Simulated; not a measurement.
Al (SMILES [Al+]), charge +1, singlet.

Input for the program:
Input:
```yaml
crystal:
  periodic: [false, false, false]
  atoms:
    - {symbol: Al, position_ang: [0.00000000, 0.00000000, 0.00000000]}
basis:
  gaussian:
    orbitals: 6-31G*
hamiltonian:
  xc: blyp
total_charge: 1
```

**Question.** What does this run give for the number of basis functions, total energy?

**Answer.** 
```yaml
number_of_basis_functions: 19
total_energy: -484.276163 Ry
```
